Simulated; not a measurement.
**A barrier at the coupled-cluster level**

Start structure (Si2N2H8, singlet), relaxed at PBE0-D4/def2-TZVP:

```xyz
12
angstrom
Si -0.1087 0.5509 -0.2968
N 0.7359 1.5912 0.7765
N 0.9967 0.0282 -1.4987
H 1.5200 0.6978 -2.0406
H -1.2503 1.4003 -0.7588
Si -0.9765 -1.4222 0.6468
H 0.2486 2.3426 1.2357
H 1.5113 1.2563 1.3250
H 0.8467 -0.8284 -2.0050
H -2.1252 -1.1111 1.5435
H 0.0589 -2.1216 1.4606
H -1.4576 -2.3837 -0.3884
```

The step: Si₂N₂H₈ ([NH2][SiH]([NH2])[SiH3]) → Si₂NH₅ ([NH][SiH][SiH3]) + NH₃ (still joined by a long Si–N bond); bonds formed: N2–H4; bonds broken: N3–H4; bonds weakened to dative contacts: Si1–N2. Computed with an electronic-structure code (basis: def2-TZVPP and def2-QZVPP); correlated methods freeze the cores. Extrapolation: Hartree–Fock as exp(−7.88 √X), correlation as X^−2.97. Energies below are by CCSD(T) at an estimated basis limit (MP2 extrapolated from triple and quadruple zeta, plus CCSD(T) − MP2 in triple zeta).

(1) What are the electronic barrier and the energy of the step, from the start structure to the end structure? (Judge from chemistry; the value comes from the calculation.)

No T1 diagnostic of these runs exceeds 0.017.

## Answers

(1) The calculation gives: Barrier 2.249 eV; step energy 1.992 eV (uphill); reverse barrier, their difference, 0.257 eV. Barrier and step energy count from the start structure, the reverse barrier from the end structure.

The saddle point: One imaginary mode of 1148i cm⁻¹.
| pair | start (Å) | saddle (Å) | end (Å) |
| --- | --- | --- | --- |
| N2–H4 | 3.06 | 1.19 | 1.03 |
| Si1–N2 | 1.72 | 1.87 | 1.94 |
| N3–H4 | 1.01 | 1.47 | 2.22 |

Zero-point energy (harmonic, PBE0-D4): ZPE is 2.335 eV at the start and 2.237 eV at the saddle, so the barrier goes from 2.249 to 2.150 eV.

First-order rate constant out of the start structure at 298 K by transition-state theory, with harmonic vibrational free energies alone and no tunnelling: ΔA‡ = 2.166 eV, so k = (kB T/h) exp(−ΔA‡/kB T) ≈ 10^-24 s⁻¹ (an order of magnitude at best: rotation, the number of equivalent paths and anharmonicity are left out).

Labels in which every atom is bracketed show which atoms are joined, not bond orders.

For scale, one of the runs: CCSD(T)/def2-TZVPP, 258 basis functions, launched by `dft run in.yaml --threads 4 --pin off --events-out ev --progress --plain --max-ram 9574MiB`. Time: 2 min of wall clock on 4 CPU threads of an Arm Neoverse V2; the host was shared. Peak host memory: 5.6 GiB.
